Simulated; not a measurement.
Consider the formal exchange of groups at the Al–N bond: `C=C=[N][AlH2]` + `[SiH3][SiH2]Cl` → `[AlH2][SiH]([SiH3])Cl` + `C=C=N`.

Gas-phase electronic energies from the program, PBE0-D4/def2-TZVP geometries. CBS: MP2 limit from def2 TZ/QZ plus the TZ coupled-cluster correction, frozen cores. This one scheme is used for every species. Functionals use def2-TZVPP. B3LYP here is the variant with VWN-RPA as its local correlation; programs differ in this. One conformer a species, not always the lowest.

`C=C=[N][AlH2]`:

```xyz
8

C     2.089   -0.367    0.128
C     0.797   -0.140    0.048
N    -0.379    0.067   -0.024
Al   -2.117    0.372   -0.129
H     2.488   -0.938    0.954
H     2.754    0.017   -0.633
H    -3.014   -0.224    1.020
H    -2.618    1.213   -1.364
```

`[SiH3][SiH2]Cl`:

Cartesian coordinates in Å:
```
Si -0.712 0.642 -0.730
Si 0.785 -0.521 0.638
Cl -0.259 -1.960 1.688
H 0.021 1.684 -1.499
H -1.751 1.292 0.109
H -1.359 -0.303 -1.678
H 1.836 -1.211 -0.153
H 1.439 0.375 1.626
```

`[AlH2][SiH]([SiH3])Cl`:

```xyz
10

Al    0.264   -0.598   -2.183
Si    0.477   -0.720    0.262
Si   -0.491    1.103    1.372
Cl   -0.436   -2.445    0.992
H    -0.658   -1.621   -2.966
H     1.041    0.552   -2.955
H     1.908   -0.786    0.681
H    -0.389    0.946    2.847
H    -1.925    1.217    0.993
H     0.209    2.351    0.959
```

`C=C=N`:

Cartesian coordinates in Å:
```
C 0.552 0.558 0.571
C -0.081 -0.287 -0.197
N -0.577 -1.143 -0.906
H 1.170 1.331 0.136
H 0.453 0.495 1.646
H -1.517 -0.954 -1.249
```

(1) Is it downhill or uphill in electronic energy at CCSD(T)/CBS, and by how much? (Estimate.)

(2) What do these levels give: B3LYP-D4, B3LYP, MP2/def2-SVP, MP2/def2-TZVPP, HF/def2-QZVPP, MP2/CBS(def2)? (Best estimate.)

(3) What do rigid-rotor, harmonic-oscillator terms from PBE0-D4/def2-TZVP frequencies (298.15 K, 1 bar) make of the CCSD(T)/CBS value? (Best estimate.)

Largest T1 diagnostic among the species: 0.015.

Results:

(1) Computed: Uphill: ΔE = +1.19 eV.

(2) The program gave: B3LYP-D4 1.24, B3LYP 1.27, MP2/def2-SVP 1.37, MP2/def2-TZVPP 1.33, HF/def2-QZVPP 1.43, MP2/CBS(def2) 1.33 eV.

(3) The calculation gave: ΔZPE = +0.04 eV, ΔH = +1.24 eV, ΔS = 15 J/(mol·K), ΔG = +1.20 eV.

From BLYP to BHLYP (50 % exact exchange), in def2-TZVPP and without D4, ΔE moves by +0.10 eV. Leaving LDA and LC-ωPBE aside and taking each functional with its dispersion term where it has one, the values, not all of them listed here, spread over 0.28 eV, from PBE-D4 to B2PLYP. LDA lies +0.05 eV from PBE without D4.

Wall-clock times of runs on species here (6 to 10 atoms): CCSD(T)/def2-SVP single point (4 runs), 0.4 to 4.2 s each on 2 to 4 threads; LC-wPBE/def2-TZVPP single point (3 runs), 0.65 to 5.5 s each on 2 to 4 threads; B3LYP-D4/def2-TZVPP single point (4 runs), 0.75 to 10 s each on 2 to 4 threads; MP2/def2-QZVPP single point (3 runs), 12 to 35 s each on 2 threads; CCSD(T)/def2-TZVPP single point (4 runs), 4.2 s to 8.1 min each on 2 to 4 threads; PBE0-D4/def2-TZVP vibrational analysis (4 runs), 15 s to 4.3 min each on 2 to 4 threads. They ran on Arm Neoverse V1 or Arm Neoverse V2 (where recorded). Some hosts were shared, and the program was a development build.
